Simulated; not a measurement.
Kinetic energies: the exact non-interacting value of the Kohn-Sham orbitals and orbital-free approximations, as 100 (|E| - |E exact|)/|E exact|, negative where the magnitude is too small. Species: N [He] 2s2 2p3; Bi5+ [Xe] 4f14 5d10; Pb4+ [Xe] 4f14 5d10; Rn [Rn]; Hf4+ [Xe] 4f14. Calculated with a radial shooting solver on a logarithmic mesh with Libxc functionals: non-relativistic Kohn-Sham, PBE, spin-polarised, spherical densities, point nucleus. Every spin shell is full or empty, so the densities are truly spherical. Functionals are evaluated on that one density, not self-consistently.

| functional | N | Bi5+ | Pb4+ | Rn | Hf4+ |
|---|---|---|---|---|---|
| exact (hartree) | 54.3823 | 20089.7 | 19520.1 | 21865.8 | 14318.4 |
| Thomas-Fermi | -9.18 | -4.55 | -4.58 | -4.49 | -4.83 |
| TF + vW | +71.81 | +30.42 | +30.54 | +30.05 | +31.90 |
| TF + vW/5 | +7.02 | +2.44 | +2.45 | +2.41 | +2.51 |
| Perdew 92 | -0.16 | -0.66 | -0.67 | -0.65 | -0.74 |
| Pearson | -3.19 | -0.82 | -0.83 | -0.80 | -0.92 |
| LKT | +44.93 | +15.71 | +15.78 | +15.49 | +16.54 |
| PG1 | +37.99 | +12.25 | +12.30 | +12.07 | +12.90 |
| DePristo-Kress | -0.74 | -0.19 | -0.19 | -0.18 | -0.24 |
| Ernzerhof | +1.26 | -0.46 | -0.47 | -0.45 | -0.53 |

Cost: 5 timed runs behind this took 0.1 to 0.31 s of wall time each (median 0.29 s), on one thread (processor not recorded).
